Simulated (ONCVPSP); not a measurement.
# How hard is this Pu ONCV potential?

```
Element                 : plutonium (Pu)
Generator               : ONCVPSP 4.0.1
Type                    : optimised norm-conserving Vanderbilt (ONCV)
Functional              : PBE
Relativity              : scalar-relativistic
Frozen core             : [Xe] 4f14 5d10
Valence charge          : 16
Reference configuration : 5f6 6s2 6p6 7s2
Partial waves           : 6s+7s: rc 2.65 bohr, ncon 3, nbas 8, qcut 5.4 1/bohr, 2 projectors; 6p: rc 2.45 bohr, ncon 5, nbas 10, qcut 6.6 1/bohr, 1 projector; d scattering state at 0.29 Ha: rc 2.50 bohr, ncon 5, nbas 8, qcut 3.7 1/bohr, 2 projectors, debl 1.6 Ha; 5f: rc 1.55 bohr, ncon 4, nbas 9, qcut 12.2 1/bohr, 3 projectors, debl 2.9 Ha
Local potential         : polynomial inside 1.30 bohr (lpopt 5, dvloc0 1 Ha)
Core correction         : none
```

In the d channel the program set the typed energies aside and used 0.050, 1.650 Ha.

For each optimised wave give the share of its norm inside rc, the residual kinetic energy above qcut (Ha) and the cutoffs (Ha) for errors of 10, 1, 0.1 and 0.01 mHa per electron.

```json
{"wave": "6s", "norm inside rc": "0.988", "residual KE": "4.1e-08", "10 mHa": "4.3", "1 mHa": "8.0", "0.1 mHa": "10.1", "0.01 mHa": "11.5"}
{"wave": "7s", "norm inside rc": "0.129", "residual KE": "6.3e-08", "10 mHa": "2.5", "1 mHa": "7.4", "0.1 mHa": "9.9", "0.01 mHa": "11.6"}
{"wave": "6p", "norm inside rc": "0.869", "residual KE": "2.4e-07", "10 mHa": "9.9", "1 mHa": "13.7", "0.1 mHa": "16.5", "0.01 mHa": "18.6"}
{"wave": "d projector 1", "norm inside rc": "0.053", "residual KE": "2.7e-05", "10 mHa": "2.2", "1 mHa": "3.8", "0.1 mHa": "5.3", "0.01 mHa": "17.7"}
{"wave": "d projector 2", "norm inside rc": "0.140", "residual KE": "4.1e-04", "10 mHa": "4.7", "1 mHa": "5.9", "0.1 mHa": "15.5", "0.01 mHa": "31.6"}
{"wave": "5f", "norm inside rc": "0.672", "residual KE": "2.0e-06", "10 mHa": "42.2", "1 mHa": "51.1", "0.1 mHa": "58.2", "0.01 mHa": "64.4"}
{"wave": "f projector 2", "norm inside rc": "0.092", "residual KE": "1.9e-07", "10 mHa": "41.9", "1 mHa": "51.9", "0.1 mHa": "59.9", "0.01 mHa": "66.3"}
{"wave": "f projector 3", "norm inside rc": "0.107", "residual KE": "1.7e-06", "10 mHa": "46.3", "1 mHa": "56.6", "0.1 mHa": "64.2", "0.01 mHa": "70.2"}
```

The occupied waves need 51 Ha and 58 Ha for 1 and 0.1 mHa. Note: ghosts flagged at negative energy: s at -73.8 eV, p at -22.7 eV; GHOST(+) flagged for d at 120.7 eV. A true bound ghost makes a file unfit for plane-wave use. 4 of 4 tests not solved or not reliable.

The ONCVPSP run behind this took 8.7 s of wall time on one thread (processor not recorded).
